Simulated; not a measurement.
`B[SiH](Cl)BN`. Charge 0, multiplicity 1.

Cartesian coordinates in Å:
```
B -0.440 -0.342 2.189
Si 0.690 0.213 0.642
Cl 0.709 2.289 0.381
B 0.022 -0.595 -1.086
N -0.384 0.264 -2.088
H -1.181 0.400 2.763
H -0.413 -1.489 2.532
H 2.104 -0.185 0.902
H -0.037 -1.778 -1.262
H -0.725 -0.046 -2.984
H -0.345 1.267 -1.988
```

**Question.** What are the harmonic wavenumbers in cm⁻¹ at PBE0-D4/def2-TZVP (finite differences of forces, unscaled)? (An estimate is asked.)

**Answer.** The calculation gave: 72, 117, 146, 165, 225, 339, 467, 479, 568, 609, 662, 669, 709, 779, 879, 915, 921, 1139, 1158, 1366, 1638, 2185, 2583, 2609, 2676, 3577, 3677.

**Question.** Is this a minimum?

**Answer.** Yes, all 27 modes are real.

**Question.** Give the ideal-gas thermochemistry at 298.15 K and 1 bar (rigid rotor, harmonic oscillator; point group C1, symmetry number 1).

**Answer.** Zero-point energy 187.4 kJ/mol; H(298) − E = 210.8 kJ/mol; entropy 365.3 J/(mol·K), of which translation 166.9, rotation 115.7, vibration 82.7; G(298) − E = 101.9 kJ/mol. Modes under 100 cm⁻¹ are hindered rotations or soft bends, so the harmonic entropy is rough.

Wall times of runs on this molecule (11 atoms): PBE0-D4/def2-TZVP relaxation, 37 s; PBE0-D4/def2-TZVP vibrational analysis, 5.3 min. They ran on 4 threads of Intel Xeon at 2.8 GHz (where recorded). Some hosts were shared with other jobs. The program was a development build.
